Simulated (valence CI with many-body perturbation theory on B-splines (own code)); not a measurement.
## Which ion has this spectrum?

A relativistic CI+MBPT calculation for an atom or ion with 13 electrons gives these levels (eV):

```tsv
J	Parity	E	g
1/2	odd	0.0	0.63
1/2	even	271.5	2.01
3/2	odd	1459.9	1.31
3/2	even	1684.3	1.58
5/2	even	1711.5	1.31
3/2	even	1733.5	0.96
1/2	even	1755.1	1.29
3/2	even	1803.8	0.84
3/2	odd	1982.3	0.61
3/2	odd	2011.2	1.14
5/2	odd	2012.0	0.99
1/2	odd	2053.4	0.41
3/2	odd	2072.7	1.25
5/2	even	2081.0	1.18
```

The energies are calculated, and their last digits are not significant.

Problem. Which is it?
A. Cf85+
B. Es86+
C. Cm83+
D. Fm87+

Solution. A. Cf85+, ground level (3s^2 3p1/2) J=1/2.

Time and hardware: the calculation behind this needed 94 s of wall time on one thread of Arm Neoverse V1. The host was shared with other jobs.
